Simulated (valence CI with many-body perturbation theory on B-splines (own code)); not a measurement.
**Ds XXXIX: what the settings do**

Calculated by relativistic CI+MBPT: four valence electrons over a frozen Dirac-Fock core [Xe] 4f14, radial functions for each j: 6 s, 6 p, 5 d, 5 f, 1 g, with the one-electron correlation potential Σ1 (screened to all orders), the two-electron term Σ2, the three-electron term Σ3, Breit, model QED; selected single and double excitations, second order for the rest, scaled by the run's own slope (own B-spline code, finite nucleus).

No measured spectrum was set against this ion. As an estimate, large intervals hold to a few tenths of a per cent, small ones and those within an open d or f shell to about a per cent. Only levels of the ground parity were solved; by the run's estimate the other parity begins above the list, which can be wrong where configurations are misplaced.

The reference run has the lowest level (5d3/2^4) J=0 and an ionisation energy of 1371.25 eV. Its largest variational space holds 8316 state functions.

Levels are named by their leading jj configuration (3d3/2^4 stands for four electrons in 3d with j = 3/2), which in mixed levels can hold well under half, so a name can repeat and another be missing. Letters in brackets count levels of one name in rising energy.

Changed runs:
A. logarithmic knot step 0.27 → 0.4
B. Breit term on → off; QED terms on → off
C. highest l with Σ1, explicit Σ2 and valence Breit (higher l get mean screening factors) 3 → 1
D. correlating orbitals by l 3 3 3 3 1 → 0 0 0 0 0 (bad on purpose)

Excitation energies of the reference run in cm⁻¹, and shifts in cm⁻¹:

```
                    Level  Reference       A      B      C      D
      (5d3/2^3 5d5/2) J=1     264077    -6.2  +3278  -2434   -495
      (5d3/2^3 5d5/2) J=4     297610    -3.5  +3749  -1513   +411
      (5d3/2^3 5d5/2) J=2     304514    -4.8  +3506  -3266   +627
      (5d3/2^3 5d5/2) J=3     312025    -4.2  +3534  -3178   +763
(5d3/2^2 5d5/2^2) J=2 [a]     550124     -10  +6531  -5379   -263
(5d3/2^2 5d5/2^2) J=0 [a]     551484    -9.4  +6450  -5868   -608
(5d3/2^2 5d5/2^2) J=4 [a]     561312    -9.3  +6937  -4221   -129
(5d3/2^2 5d5/2^2) J=3 [a]     563838     -10  +6750  -5224    -51
    (5d3/2^2 5d5/2^2) J=5     575907    -8.4  +7163  -3547   +398
    (5d3/2^2 5d5/2^2) J=6     586058    -7.3  +7478  -2515   +699
    (5d3/2^2 5d5/2^2) J=1     586539    -9.0  +6641  -6542   +654
(5d3/2^2 5d5/2^2) J=3 [b]     593630    -8.2  +6832  -5851   +930
   Ionisation energy (eV)    1371.25  -0.018  +1.08  +1.59  -0.12
```

Timing: 5 timed runs behind this needed 51 to 82 s of wall time each (median 66 s), on one thread of Arm Neoverse N1. The hosts were shared, so the times are rough.
